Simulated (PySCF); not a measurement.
The PySCF input:
```python
from pyscf import gto, scf, dft

mol = gto.M(
    atom='''
I    -1.80131757    0.10352545    0.01056948
C    -0.00641288   -1.07119395    0.02814670
I     1.80242387    0.08126803   -0.01542511
H    -0.00348778   -1.66000468    0.93782473
H    -0.01666866   -1.70688575   -0.84935629
''',
    basis='def2-tzvp',
    ecp={'I': 'def2-tzvp'},
    verbose=4,
)

mf = dft.RKS(mol)
mf.xc = 'pbe'
mf = mf.density_fit(auxbasis='def2-universal-jkfit')
mf.kernel()
```

Task: Give the nuclear repulsion energy at the level DF-PBE/def2-TZVP (PySCF).

Result: 191.6494 Eh

Task: Give the HOMO-LUMO gap at the level DF-PBE/def2-TZVP.

Result: 3.45 eV

Task: Roughly what does it cost on one core?

Result: about 11 core-seconds (a rough figure).
